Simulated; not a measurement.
Reactions of BFH₄SeSi, SMILES `B[Se][SiH2]F`.

Gas-phase electronic energies from the program, PBE0-D4/def2-TZVP geometries. CCSD(T)/CBS adds triple-zeta CCSD(T) − MP2 to the extrapolated MP2 energy (def2 sets, frozen cores). This one scheme is used for every species. DFT in def2-TZVPP. B3LYP here is the variant with VWN-RPA as its local correlation; programs differ in this. For Ge, Se outer-core shells are correlated without core-valence functions, which leaves a few kJ/mol of doubt a bond. Scalar relativity is left out up to krypton. Each species was taken in one conformer, which may not be the lowest.

```json
{"reaction": "`B[Se][SiH2]F` + `C[SiH2]N` → `C[SiH2]N[SiH2]F` + `B[SeH]`", "B3LYP-D4 (eV)": "-0.29", "CCSD(T)/CBS(def2) (eV)": "-0.27"}
{"reaction": "`B[Se][SiH2]F` + `BO` → `BO[SiH2]F` + `B[SeH]`", "B3LYP-D4 (eV)": "-0.47", "CCSD(T)/CBS(def2) (eV)": "-0.45"}
{"reaction": "`B[Se][SiH2]F` + `[BH2][GeH2][OH]` → `[BH2][GeH2][O][SiH2]F` + `B[SeH]`", "B3LYP-D4 (eV)": "-0.75", "CCSD(T)/CBS(def2) (eV)": "-0.72"}
{"reaction": "`B[Se][SiH2]F` + `C=C(O)[SiH3]` → `BOC(=C)[SiH3]` + `F[SiH2][SeH]`", "B3LYP-D4 (eV)": "-0.64", "CCSD(T)/CBS(def2) (eV)": "-0.58"}
{"reaction": "`B[Se][SiH2]F` + `O[SiH3]` → `F[SiH2]O[SiH3]` + `B[SeH]`", "B3LYP-D4 (eV)": "-0.78", "CCSD(T)/CBS(def2) (eV)": "-0.74"}
{"reaction": "`B[Se][SiH2]F` + `CN[SiH2]N` → `BN(C)[SiH2]N` + `F[SiH2][SeH]`", "B3LYP-D4 (eV)": "-0.65", "CCSD(T)/CBS(def2) (eV)": "-0.58"}
{"reaction": "`B[Se][SiH2]F` + `[SiH3]Cl` → `B[Se][SiH2]Cl` + `F[SiH3]`", "B3LYP-D4 (eV)": "0.02", "CCSD(T)/CBS(def2) (eV)": "0.02"}
{"reaction": "`B[Se][SiH2]F` + `C[SiH2]O` → `C[SiH2]O[SiH2]F` + `B[SeH]`", "B3LYP-D4 (eV)": "-0.82", "CCSD(T)/CBS(def2) (eV)": "-0.77"}
{"reaction": "`B[Se][SiH2]F` + `O[SiH2][GeH2][F]` → `BO[SiH2][GeH2][F]` + `F[SiH2][SeH]`", "B3LYP-D4 (eV)": "-0.58", "CCSD(T)/CBS(def2) (eV)": "-0.49"}
{"reaction": "`B[Se][SiH2]F` + `[OH][GeH2][F]` → `B[O][GeH2][F]` + `F[SiH2][SeH]`", "B3LYP-D4 (eV)": "-0.61", "CCSD(T)/CBS(def2) (eV)": "-0.53"}
```

Largest T1 diagnostic: 0.014, for `BOC(=C)[SiH3]`.

Wall-clock times of runs on species here (5 to 14 atoms): PBE0-D4/def2-TZVPP single point (24 runs), 0.55 to 6.5 s each on 2 to 4 threads; B3LYP-D4/def2-TZVPP single point (24 runs), 0.85 to 9 s each on 2 to 4 threads; PBE0-D4/def2-TZVP relaxation (24 runs), 2.8 s to 4 min each on 2 to 4 threads; CCSD(T)/def2-TZVPP single point (24 runs), 1.4 s to 6.8 min each on 2 to 4 threads, plus one NVIDIA H100 GPU for one of the runs; PBE0-D4/def2-TZVP vibrational analysis (16 runs), 7.5 s to 4.7 min each on 2 to 4 threads. They ran on various AMD EPYC, Arm Neoverse and Intel Xeon processors (where recorded). Some hosts and some GPUs were shared, and the program was a development build.
